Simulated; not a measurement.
# A rate constant, worked out

An elementary step of CH5AlF2O, closed shell (CH₃AlF₂ ([CH3][Al]([F])[F]) + H₂O → AlHOF₂ ([OH][Al]([F])[F]) + CH₄; Al–C, H–O broken or loosened, Al–O, C–H formed or tightened). The start structure is the complex of the reactants, bound by 1.04 eV, and the electronic barrier above it is 0.991 eV by CCSD(T) at an estimated basis limit (MP2 extrapolated from triple and quadruple zeta, plus CCSD(T) − MP2 in triple zeta). Basis: def2-TZVPP and def2-QZVPP; cores frozen in the correlated methods. Extrapolation: Hartree–Fock as exp(−7.88 √X), correlation as X^−2.97. Harmonic wavenumbers at PBE0-D4/def2-TZVP, in cm⁻¹:

Start: 95, 115, 150, 161, 186, 246, 250, 401, 446, 581, 627, 676, 685, 803, 873, 1232, 1446, 1451, 1619, 3036, 3113, 3116, 3795, 3903.

Saddle: 1258i, 76, 142, 200, 221, 260, 395, 429, 552, 573, 635, 721, 783, 800, 913, 1247, 1376, 1432, 1440, 1903, 3037, 3102, 3141, 3875.

Task: Work out the transition-state-theory rate constant at 900 K from these numbers alone (harmonic vibrations; rotation, path degeneracy and anharmonicity left out), and the Wigner tunnelling factor. Use 1 cm⁻¹ = 1.2398 × 10⁻⁴ eV and k_B = 8.617 × 10⁻⁵ eV/K.

Result: Zero-point energies, half the sums: start 29006/2 cm⁻¹ = 1.7981 eV; saddle, real modes only, 27253/2 cm⁻¹ = 1.6895 eV.
Barrier with zero-point energy: 0.991 + 1.6895 − 1.7981 = 0.8824 eV.
k_BT = 0.07756 eV, so the barrier is 11.38 k_BT.
Vibrational partition functions from the zero-point level, ln q = −Σ ln(1 − exp(−hν/k_BT)): start 14.639, saddle 12.159.
k = (k_BT/h) exp(ln q‡ − ln q) exp(−E0/k_BT), with log₁₀(k_BT/h in s⁻¹) = 13.27: log₁₀ k = 13.27 + (-2.480 − 11.38)/2.3026 = 7.25, so k ≈ 2 × 10^(7) s⁻¹.
Wigner factor: 1 + (hν‡/k_BT)²/24 = 1 + (2.01)²/24 = 1.17. A change of 1 kcal/mol (0.043 eV) in the barrier would change k by a factor of 1.7 at this temperature.

T1 diagnostic: at most 0.012.

The step is the kind of ligand exchange by which a precursor binds to a hydroxyl group, or is hydrolysed, in atomic layer deposition of oxides.

Labels in which every atom is bracketed show which atoms are joined, not bond orders.

For scale, one of the runs: CCSD(T)/def2-TZVPP, 236 basis functions, launched by `dft run in.yaml --threads 4 --pin off --events-out ev --progress --plain --max-ram 9574MiB`. Time: 3.1 min of wall clock on 4 CPU threads of an Intel Xeon; the host was shared. Peak host memory: 4.6 GiB.
